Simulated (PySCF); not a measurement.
Al2(mu-OH)2(Cl)4 (Al₂Cl₄H₂O₂), SMILES [OH][Al]([Cl])[Cl].[OH][Al]([Cl])[Cl] (of the two monomers; the molecule is their bridged dimer), neutral, multiplicity 1. Atoms are numbered in the order given.

```xyz
10

Al     0.0000     0.0000     1.4130
Al     0.0000     0.0000    -1.4130
O     -1.1859     0.0000     0.0000
H     -2.1490     0.0000     0.0000
Cl     0.0000     1.8075     2.4858
Cl     0.0000    -1.8075     2.4858
O      1.1859     0.0000     0.0000
H      2.1490     0.0000     0.0000
Cl     0.0000     1.8075    -2.4858
Cl     0.0000    -1.8075    -2.4858
```

Coordinates come from a B3LYP-D3(BJ)/def2-SVP optimisation. The geometry has at least one imaginary mode, so it is a saddle point at that level. The isomer is the one that the SMILES or the coordinates give; other isomers of the formula were not compared. One conformer was computed; it need not be the lowest.

These are ωB97X/def2-TZVP in PySCF values and carry that method's errors.

Atomic charges (e):

| atom | Mulliken | Löwdin | IAO | meta-Löwdin |
|---|---|---|---|---|
| Al1 | 0.58 | -0.94 | 1.12 | 1.02 |
| Al2 | 0.58 | -0.94 | 1.12 | 1.02 |
| O3 | -0.46 | 0.12 | -0.78 | -0.72 |
| H4 | 0.37 | 0.22 | 0.40 | 0.39 |
| Cl5 | -0.24 | 0.30 | -0.37 | -0.34 |
| Cl6 | -0.24 | 0.30 | -0.37 | -0.34 |
| O7 | -0.46 | 0.12 | -0.78 | -0.72 |
| H8 | 0.37 | 0.22 | 0.40 | 0.39 |
| Cl9 | -0.24 | 0.30 | -0.37 | -0.34 |
| Cl10 | -0.24 | 0.30 | -0.37 | -0.34 |
